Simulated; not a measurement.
Computed with an electronic-structure code on PBE0-D4/def2-TZVP structures; ΔE is electronic, products minus reactants. CCSD(T)/CBS adds triple-zeta CCSD(T) − MP2 to the extrapolated MP2 energy (def2 sets, frozen cores). This one scheme is used for every species. Functionals use def2-TZVPP. One conformer a species, not always the lowest.

`CCB(N)Cl` + H₂S → `CCB(S)Cl` + NH₃  (ligand exchange at a B–N bond)

```
   species  r2SCAN-D4 energy (Eh)
`CCB(N)Cl`             -620.28318
       H₂S             -399.37429
`CCB(S)Cl`             -963.09077
       NH₃              -56.54866
```

(1) Work out ΔE.

Largest T1 diagnostic among the species: 0.012.

## Answers

(1) ΔE = (-963.09077) + (-56.54866) − (-620.28318) − (-399.37429) = 0.01804 Eh = +47.4 kJ/mol. CCSD(T)/CBS gives +48.4 kJ/mol.

Leaving LDA and LC-ωPBE aside and taking each functional with its dispersion term where it has one, the values, not all of them listed here, spread over 17.8 kJ/mol, from revPBE-D4 to CAM-B3LYP-D4. LDA lies +6.6 kJ/mol from PBE without D4. In def2-TZVPP, CCSD(T) changes the Hartree–Fock value by −14.4 kJ/mol (the triples alone add −3.7 kJ/mol) and MP2 changes it by −18.5 kJ/mol. The D4 term adds −3.7 kJ/mol with B3LYP and −1.9 kJ/mol with PBE0; it sums over pairs of atoms, weighted by their polarisabilities, and B3LYP, whose exchange is more repulsive, gets the larger term.

B3LYP here is the variant with VWN-RPA as its local correlation; programs differ in this.

Wall-clock times of runs on species here (3 to 12 atoms): revPBE-D4/def2-TZVPP single point (4 runs), 0.15 to 2.3 s each; PBE0-D4/def2-TZVP vibrational analysis (4 runs), 2.9 s to 2.8 min each. They ran on 2 to 4 threads of various AMD EPYC and Arm Neoverse processors (where recorded). Some hosts were shared with other jobs. The program was a development build.
